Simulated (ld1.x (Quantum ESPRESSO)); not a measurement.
# Pseudopotential generation for Cu (Z = 29): ultrasoft, PBE, scalar-relativistic.

copper (Cu), ultrasoft, made with ld1.x (Quantum ESPRESSO) 7.5 (PBE, scalar-relativistic). Core [Ar], reference 3d10 4s0.75 4p0.25. Waves: 4s (bound): rcut 1.65, rcutus 1.90 bohr; 4s channel at 4.15 Ry: rcut 1.65, rcutus 1.90 bohr; 4p (bound): rcut 3.00, rcutus 3.85 bohr; 4p channel at 0.65 Ry: rcut 3.00, rcutus 3.85 bohr; 3d (bound): rcut 1.00, rcutus 1.15 bohr; 3d channel at 0.35 Ry: rcut 1.00, rcutus 1.15 bohr. Local part: all-electron potential smoothed inside 2.90 bohr (lloc = -1). Core correction: none. Augmentation charge: built from norm-conserving waves at rcut, not smoothed further.

All-electron outer shells of the reference configuration (PBE, scalar-relativistic, ld1.x):

```csv
shell,level (eV),outermost node (bohr),outermost maximum (bohr)
3s,-115.30,0.29,0.61
3p,-72.75,0.26,0.62
3d,-5.64,–,0.60
4s,-5.04,0.89,2.24
4p,-1.02,0.97,3.56
```

Results:

| Item | Value |
| --- | --- |
| Cutoffs needed | 110 Ry and 180 Ry (the cutoffs (Ry, on a coarse ladder) from which the occupation-weighted sum of valence levels, in a spherical-Bessel basis at the reference potential, stays within 10 and 1 mRy of its value at 400 Ry) |
| Ghost test | no extra level below or beside the all-electron valence levels (s, p, d, f tested) (spherical-Bessel basis up to 400 Ry, 20 bohr box) |
| Largest excitation error | -1145 meV (all-electron minus pseudo) for 3d7 4s0 4p0, out of 7 test configurations |
| Lowest eigenvalue of the overlap operator | 0.32 (p channel) |

Generation and tests took about 1.7 s on one core of a shared server CPU.
